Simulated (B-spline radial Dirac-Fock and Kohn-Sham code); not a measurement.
# Relativistic shifts of the levels of Ra⁵⁴⁺

System: radium as Ra⁵⁴⁺, [Ar] 3d10 4s2 4p4.

Both columns are ΔSCF binding energies of the configuration average from an atomic code on a B-spline grid: non-relativistic Hartree-Fock with a point nucleus, and Dirac-Fock with a finite nucleus and the Coulomb interaction alone, averaged over the two j levels with weights 2j+1.

```tsv
shell	Hartree-Fock (eV)	Dirac-Fock (eV)	shift (eV)	shift (%)
1s	95139.0	107603.5	+12464.56	+13.10
2s	18908.7	22354.0	+3445.38	+18.22
3s	6796.1	7732.0	+935.83	+13.77
3d	6059.9	6065.0	+5.07	+0.08
4s	3357.1	3691.9	+334.81	+9.97
4p	3237.6	3382.6	+144.93	+4.48
```

Relativity binds 1s, 2s, 3s, 3d, 4s, 4p more strongly, among those listed most of all 2s in relative terms.

Values without a named source are computed, but for edge energies of neutral atoms, which are taken from tables.
